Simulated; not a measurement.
A nudged elastic band was laid between two geometries of ClF5Mo + H2 (9 atoms, charge 0, multiplicity 1).

Level of theory: RKS BLYP-D4/def2-SVP.

| Property | Result |
| --- | --- |
| movable images | 9 |
| climbing image | yes |
| spring | 5.0 eV/Å² |
| optimiser | quadratic models (default) |
| start path | through a guess of the saddle point |
| force threshold | 0.03 eV/Å |
| iteration limit | 60 |
| end points | relaxed |

Initial state:

```xyz
9
Properties=species:S:1:pos:R:3
Mo 0.137 -0.295 -0.263
F -0.054 -0.194 1.583
F 1.979 -0.128 -0.038
F 0.027 1.553 -0.386
Cl -2.140 -0.497 -0.533
F 0.327 -2.138 -0.138
F 0.409 -0.400 -2.096
H -2.008 2.386 2.025
H -1.626 1.830 2.391
```

Final state:

```xyz
9
Properties=species:S:1:pos:R:3
Mo -0.300 -0.015 -0.177
F -0.032 0.595 2.235
F 1.535 -0.106 0.234
F -0.156 1.856 0.031
Cl -2.253 -0.783 -1.264
F -0.386 -1.622 0.732
F 0.185 0.263 -1.950
H -1.697 0.419 0.643
H 0.154 1.509 2.059
```

Task: Which bonds break or form, and what moves?

Result: Bonds broken: H8–H9. Bonds formed: Mo1–H8, F2–H9. ClF5Mo + H2 becomes ClF5H2Mo.

Task: Give the energies along the band, and the barrier.

Result: It converged. The highest image is number 6 of 0 to 10, 37.7 kcal/mol above the first end and 11.1 kcal/mol above the last; the last end lies 26.7 kcal/mol above the first. A vibrational analysis at the climbing image gives one clearly imaginary mode, 653i cm⁻¹: a first-order saddle point. The orbitals stay closed-shell, which can raise the energy where a bond breaks towards radicals; this wasn't checked here.

```csv
image,path coordinate (Å),energy (kcal/mol),H8–H9 (Å),Mo1–H8 (Å),F2–H9 (Å)
0,0.00,0.0,0.77,4.13,2.69
1,0.83,0.0,0.77,4.32,2.60
2,1.65,0.0,0.77,4.35,2.61
3,2.48,1.1,0.77,3.70,2.30
4,3.30,8.9,0.76,3.10,2.10
5,4.13,22.9,0.77,2.46,1.91
6,4.95,37.7,0.94,1.89,1.27
7,5.61,29.6,1.61,1.71,0.96
8,6.26,28.1,2.13,1.68,0.94
9,6.92,27.8,2.34,1.68,0.94
10,7.57,26.7,2.57,1.68,0.95
```

Task: What is the geometry of the highest image?

Result: 
```xyz
9
Properties=species:S:1:pos:R:3
Mo -0.134 0.148 -0.043
F 0.415 0.533 1.987
F 1.717 -0.035 0.005
F -0.049 1.991 -0.151
Cl -2.346 0.114 -0.956
F -0.359 -1.571 0.597
F 0.184 -0.200 -1.840
H -1.540 0.533 1.164
H -0.839 0.604 1.782
```

Task: What are the harmonic wavenumbers there?

Result: 653i, 37, 166, 175, 208, 232, 252, 270, 283, 316, 367, 546, 551, 637, 674, 689, 721, 1044, 1095, 1666, 2181 cm⁻¹.

Run time: 2.3 min on 4 threads of AMD EPYC 9R45 96-Core Processor (Zen 5) (shared host), peak memory 0.22 GiB.
